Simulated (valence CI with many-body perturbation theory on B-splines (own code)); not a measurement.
Mc⁸³⁺: fill in the table

Level of theory: relativistic CI+MBPT: four valence electrons over a frozen Dirac-Fock core [Ar] 3d10, radial functions for each j: 11 s, 11 p, 9 d, 7 f, 5 g, 2 h, 1 i, with the one-electron correlation potential Σ1, the two-electron term Σ2, the three-electron term Σ3, Breit, model QED; selected CI, second order for the rest (own B-spline code, finite nucleus).

No measured spectrum was set against this ion. As an estimate, large intervals hold to a few tenths of a per cent, small ones and those within an open d or f shell to about a per cent. The start configuration was taken from a lighter ion of the sequence.

```tsv
Level	E (Ry)
(4s^2 4p1/2^2) J=0	0.00
(4s^2 4p1/2 4p3/2) J=1	?
(4s^2 4p1/2 4p3/2) J=2	82.42
(4s 4p1/2^2 4p3/2) J=2	?
(4s 4p1/2^2 4p3/2) J=1	99.74
(4s^2 4p1/2 4d3/2) J=2	?
(4s^2 4p1/2 4d3/2) J=1	107.13
(4s^2 4p1/2 4d5/2) J=2	120.12
(4s^2 4p1/2 4d5/2) J=3	120.32
(4s 4p1/2^2 4d3/2) J=1	120.63
(4s 4p1/2^2 4d3/2) J=2	?
(4s 4p1/2^2 4d5/2) J=3	135.95
(4s 4p1/2^2 4d5/2) J=2	137.05
(4s^2 4p1/2 4f5/2) J=3	143.60
(4s^2 4p1/2 4f5/2) J=2	?
(4s^2 4p1/2 4f7/2) J=3	148.82
(4s^2 4p1/2 4f7/2) J=4	148.89
(4s 4p1/2^2 4f5/2) J=2	159.82
(4s 4p1/2^2 4f5/2) J=3	160.08
(4s 4p1/2^2 4f7/2) J=4	?
```

Levels are named by their leading jj configuration (3d3/2^4 stands for four electrons in 3d with j = 3/2), which in mixed levels can hold well under half, so a name can repeat and another be missing.

(1) The levels stand in rising order. What does the calculation give for the missing energies?

## Answers

(1) (4s^2 4p1/2 4p3/2) J=1 81.91; (4s 4p1/2^2 4p3/2) J=2 97.91; (4s^2 4p1/2 4d3/2) J=2 104.46; (4s 4p1/2^2 4d3/2) J=2 121.22; (4s^2 4p1/2 4f5/2) J=2 144.57; (4s 4p1/2^2 4f7/2) J=4 164.77.

The calculation behind this needed 6 min of wall time on one thread of Intel Xeon Platinum 8488C (Sapphire Rapids). The host was shared with other jobs.
